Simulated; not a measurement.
The berkelium ion Bk46+, 51 electrons, occupied as [Kr] 4d10 4f5.

Calculated with a radial shooting solver on a logarithmic mesh with Libxc functionals: scalar-relativistic Kohn-Sham, r2SCAN, spin-polarised, spherical densities, finite nucleus; open shells are filled with parallel spins first (spin-orbit coupling, left out, can overturn this in heavy ions); meta-GGA in the generalised Kohn-Sham scheme; Fermi nuclear charge, rms radius 5.82 fm (estimated from 0.836 A^(1/3) + 0.57 fm).

Energy parts (eV):
| part | energy |
|---|---|
| total | -835844.15 |
| kinetic | 1012154.46 |
| electron-nucleus | -2031856.22 |
| Hartree | 195746.13 |
| exchange-correlation | -11888.51 |

Orbitals (lengths in bohr, moments of r in powers of bohr; r(max) is where P^2 peaks):
orbital  occ.  eigenvalue (eV)      <r^2>      <r>  <1/r>    r(max)
1s up       1        -134231.4  0.0002247  0.01260  135.3  0.007358
1s down     1        -134231.4  0.0002247  0.01260  135.3  0.007358
2s up       1        -27293.95   0.003331  0.05282  31.95   0.04442
2s down     1        -27293.76   0.003330  0.05282  31.95   0.04442
2p up       3        -22610.54   0.003068  0.04998  25.86   0.03856
2p down     3        -22610.27   0.003067  0.04998  25.87   0.03856
3s up       1        -8499.257    0.02115   0.1359  11.78    0.1259
3s down     1        -8487.305    0.02111   0.1357  11.80    0.1259
3p up       3        -7206.637    0.02309   0.1410  10.09    0.1299
3p down     3        -7193.724    0.02304   0.1409  10.10    0.1298
3d up       5        -6181.232    0.01927   0.1286  9.284    0.1066
3d down     5        -6171.267    0.01921   0.1284  9.297    0.1064
4s up       1        -3552.146    0.08961   0.2821  5.394    0.2739
4s down     1        -3536.220    0.08993   0.2827  5.377    0.2741
4p up       3        -3102.856     0.1025   0.3008  4.755    0.2922
4p down     3        -3088.493     0.1029   0.3015  4.739    0.2925
4d up       5        -2699.062     0.1053   0.3034  4.371    0.2904
4d down     5        -2684.283     0.1058   0.3042  4.355    0.2908
4f up       5        -2319.082    0.09055   0.2823  4.090    0.2419
4f down     0        -2300.696    0.09118   0.2832  4.081    0.2424

The highest occupied level is 4f up at -2319.1 eV. The electron density at the nucleus is 1.053e+07 e/bohr^3 (large components only). For comparison, the ionisation energy in NIST's Atomic Spectra Database is 2320 eV (theoretical). In exact Kohn-Sham theory the highest level is minus the ionisation energy, but local and semilocal functionals leave it too shallow, through self-interaction and a potential that decays too fast; potentials with the right tail come closer. The spin density at the nucleus is -111.1 e/bohr^3 (1s 0.2, 2s -27.3, 3s -434.9, 4s 350.9).

Time and hardware: the run behind this took 0.21 s of wall time on one thread (processor not recorded).
